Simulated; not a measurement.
Reactions of FH5Si2, SMILES `F[SiH2][SiH3]`.

Isolated molecules relaxed with PBE0-D4/def2-TZVP; ΔE leaves out vibrations. CCSD(T)/CBS is the MP2 limit (def2-TZVPP, def2-QZVPP) plus CCSD(T) − MP2 in def2-TZVPP, frozen cores. This one scheme is used for every species. Functionals use def2-TZVPP. B3LYP here is the variant with VWN-RPA as its local correlation; programs differ in this. Elements past krypton have def2 core potentials. For In, Sb outer-core shells are correlated without core-valence functions, which leaves a few kJ/mol of doubt a bond. Each species was taken in one conformer, which may not be the lowest.

| reaction | B3LYP-D4 (eV) |
| --- | --- |
| `F[SiH2][SiH3]` + `[Cl][SbH2]` → `[SiH3][SbH][Cl]` + `F[SiH3]` | -0.41 |
| `F[SiH2][SiH3]` + `CN[SiH](O)O` → `CN([SiH2]F)[SiH](O)O` + SiH₄ | -0.86 |
| `F[SiH2][SiH3]` + `[OH][In]([F])[F]` → `[F][In]([F])[O][SiH3]` + `F[SiH3]` | -1.02 |
| `F[SiH2][SiH3]` + `[SiH3]N[SiH3]` → `F[SiH2]N([SiH3])[SiH3]` + SiH₄ | -0.90 |
| `F[SiH2][SiH3]` + `CNCS` → `CNCS[SiH3]` + `F[SiH3]` | -0.76 |
| `F[SiH2][SiH3]` + `OCF` → `FCO[SiH2][SiH3]` + H–F | 0.48 |

(1) Give the CCSD(T)/CBS values in the same order. (An estimate is asked.)

Largest T1 diagnostic: 0.018, for `[OH][In]([F])[F]`.

Results:

(1) The calculation gave: -0.45, -0.88, -1.08, -0.94, -0.77, 0.45 eV.

Wall-clock times of runs on species here (2 to 15 atoms): PBE0-D4/def2-TZVPP single point (16 runs), 0.15 to 15 s each on 2 to 4 threads, plus one NVIDIA H100 GPU for one of the runs; PBE0-D4/def2-TZVP vibrational analysis (12 runs), 1.2 s to 3.6 min each on 2 to 4 threads. They ran on various AMD EPYC, Arm Neoverse and Intel Xeon processors (where recorded). Some hosts and some GPUs were shared, and the program was a development build.
